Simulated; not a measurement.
# One step, several reactants

1,2-elimination: in every member these bonds form or tighten: H–S; these break or loosen: H–N, S–Si. Only the spectator groups change.

Gas-phase electronic energies, without zero-point energy, by CCSD(T) at an estimated basis limit (MP2 extrapolated from triple and quadruple zeta, plus CCSD(T) − MP2 in triple zeta); the program, def2-TZVPP and QZVPP, frozen cores, on PBE0-D4/def2-TZVP structures. Extrapolation: Hartree–Fock as exp(−7.88 √X), correlation as X^−2.97. All energies, in kcal/mol, count from the reactant; the end structure is reached by relaxing down from the saddle. Brackets give SMILES, or, where every atom is bracketed, only which atoms are joined. Steps whose reference was doubtful or whose search ended elsewhere are left out.

| reactants | products | saddle | end structure |
| --- | --- | --- | --- |
| SiNH₃SF₂ ([NH2][Si]([F])([F])[SH]) | SiNHF₂ ([NH][Si]([F])[F]) + H₂S, still joined by a dative S–Si bond | 67.78 | 66.32 |
| CH₇NSSi ([CH3][NH][SiH2][SH]) | CH₅NSi ([CH3][N][SiH2]) + H₂S | ? | 64.29 |
| CH₇NSSi ([CH3][SiH]([NH2])[SH]) | CH₅NSi ([CH3][SiH][NH]) + H₂S | 68.14 | 62.84 |
| Si₂NH₇S ([NH2][SiH]([SiH3])[SH]) | Si₂NH₅ ([NH][SiH][SiH3]) + H₂S | 68.36 | 62.03 |

Task: What is the height of the saddle for CH₇NSSi ([CH3][NH][SiH2][SH])? (To be estimated.)

Result: Computed: 70.87 kcal/mol relative to the reactant, the highest of the series.

T1 diagnostic: at most 0.017.

For scale, one of the runs: CCSD(T)/def2-TZVPP, 255 basis functions (an equivalent command: `dft run in.yaml --threads 4`). The run took 62 s on 4 CPU threads (shared host), with 5.1 GiB of host memory at its peak.
